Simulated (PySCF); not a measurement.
**Computed vibrations of [Lu(CN)2]+**

[Lu(CN)2]+ (singlet in the valence; each metal's 4f electrons, 14 of them, lie in its core potential, out of spins and levels). PySCF 2.14.0, RKS PBE0, Lu lcecp-1-SVP with ECP60, C def2-SVP, N def2-SVP; non-relativistic Hamiltonian with scalar-relativistic core potentials where named; density fitting; no spin-orbit coupling. Central differences of gradients.

```xyz
5

Lu    0.0000    0.0000   -0.3534
C     1.8226    0.0000    0.8758
N     2.8349    0.0000    1.4570
C    -1.8226    0.0000    0.8758
N    -2.8349    0.0000    1.4570
```

Run from Python with OMP_NUM_THREADS=2. Where DIIS fails, smearing, a level shift and second-order steps follow.
It took 29 s on 2 threads of Arm Neoverse V1, with other jobs on the host.

Problem. What are the harmonic wavenumbers and infrared intensities?

Solution. Modes are labelled in C2v; negative numbers are unstable modes, those under 60 cm⁻¹ near the noise; a finer grid moves soft modes by up to 10 cm⁻¹.
| cm⁻¹ | km/mol | symmetry |
| --- | --- | --- |
| 45 | 8.0 | a1 |
| 129 | 9.1 | b1 |
| 134 | 0.0 | a2 |
| 141 | 3.6 | b2 |
| 206 | 1.7 | a1 |
| 424 | 111.1 | b2 |
| 426 | 29.8 | a1 |
| 2278 | 319.1 | b2 |
| 2284 | 78.7 | a1 |

Problem. Is this a minimum?

Solution. Yes, within the noise of the softest modes. Ideal gas at 298.15 K and 1 bar: S = 360.3 J/(mol K), Cp = 85.2 J/(mol K), H − H(0 K) = 20.4 kJ/mol (rigid rotor, harmonic modes, spin degeneracy alone, that of the 4f electrons in the core included; the modes under 60 cm⁻¹ make these uncertain).

An lcecp potential fixes the number of 4f electrons, so in runs with it no electron can move into or out of that shell.
